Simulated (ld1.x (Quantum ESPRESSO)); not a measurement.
Cutoff test, germanium (Ge), TM

```
Element                 : germanium
Generator               : ld1.x (Quantum ESPRESSO) 7.5
Type                    : norm-conserving Troullier–Martins (Kleinman–Bylander form)
Functional              : PBEsol
Relativity              : scalar-relativistic
Frozen core             : [Ar]
Valence charge          : 14
Reference configuration : 3d10 4s2 4p2
Partial waves           : 4p (bound): rc 1.55 bohr; 3d (bound): rc 0.75 bohr; 4s (bound): rc 1.65 bohr
Local potential         : the s channel
Core correction         : a·sin(br)/r model core inside 0.70 bohr
```

The pseudo-atom Hamiltonian at the reference potential is diagonalised in spherical Bessel functions j_l(qr) that vanish at 20 bohr, with q² up to the cutoff. All-electron valence levels (Ry): 4p -0.2864, 3d -2.1544, 4s -0.8631.

Question: How do the lowest levels (Ry) of each channel move with the cutoff, and are there ghosts?

Answer:

| cutoff (Ry) | p #1 | p #2 | p #3 | d #1 | s #1 | s #2 | f #1 | Σ f·Δε (mRy) |
| --- | --- | --- | --- | --- | --- | --- | --- | --- |
| 8 | -0.2832 | 0.0265 | 0.1263 | 0.0556 | -0.8099 | -0.0240 | 0.1088 | 22208.1 |
| 25 | -32.1988 | -0.2782 | 0.0266 | 0.0556 | -0.8583 | -0.0276 | 0.1088 | 22121.0 |
| 50 | -51.9799 | -0.2860 | 0.0261 | 0.0554 | -0.8629 | -0.0279 | 0.1088 | 22094.7 |
| 100 | -53.7276 | -0.2864 | 0.0261 | 0.0534 | -0.8631 | -0.0280 | 0.1088 | 22073.8 |
| 180 | -53.9251 | -0.2864 | 0.0261 | -1.4804 | -0.8631 | -0.0280 | 0.1088 | 6734.9 |
| 400 | -53.9481 | -0.2864 | 0.0261 | -2.1539 | -0.8631 | -0.0280 | 0.1088 | 0.0 |

Result: ghost state, extra bound levels that the all-electron valence spectrum of the same l lacks: p at -734.0 eV (a true bound ghost makes a file unfit for plane-wave use); 10 mRy is reached at over 300 Ry and 1 mRy at over 300 Ry.

Time and hardware: the run behind this needed 1.2 s of wall time on one thread (processor not recorded).
